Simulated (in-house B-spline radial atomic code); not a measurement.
Orbital energies and mean radii along the 102-electron series, configuration [Rn] 5f14 6d2. The effective charge is n√(-2ε), a non-relativistic measure. Computed with an all-electron radial atomic-structure program (B-spline basis): Dirac-Hartree-Fock, average of the configuration, finite nuclei.

For ions that NIST doesn't list, the configuration is carried over from the isoelectronic series.

```csv
ion,Z,energy of 5f7/2 (Eh),mean radius of 5f7/2 (bohr),energy of 6s1/2 (Eh),mean radius of 6s1/2 (bohr),energy of 6p1/2 (Eh),mean radius of 6p1/2 (bohr),effective charge of 5f7/2
Db3+,105,-2.1849,0.90151,-4.59,1.1257,-3.3729,1.2203,10.452
Sg4+,106,-2.9368,0.86368,-5.3609,1.0923,-4.0847,1.1774,12.118
Bh5+,107,-3.7519,0.83042,-6.1904,1.0602,-4.8534,1.1369,13.697
Hs6+,108,-4.625,0.80071,-7.0741,1.0295,-5.6752,1.099,15.207
Mt7+,109,-5.5528,0.77389,-8.0092,1.0003,-6.5478,1.0634,16.663
Ds8+,110,-6.5328,0.74943,-8.9946,0.97256,-7.47,1.03,18.073
Rg9+,111,-7.5632,0.72699,-10.03,0.94609,-8.4412,0.99858,19.446
Cn10+,112,-8.6425,0.70625,-11.113,0.92089,-9.4609,0.96892,20.788
```

**Question.** How does the screening of 5f7/2 change?

**Answer.** Z less the effective charge goes from 94.55 at Z = 105 to 91.21 at Z = 112.

Cost: 8 timed runs behind this needed 1.6 to 2.2 s of wall time each (median 1.9 s), on one thread (processor not recorded).
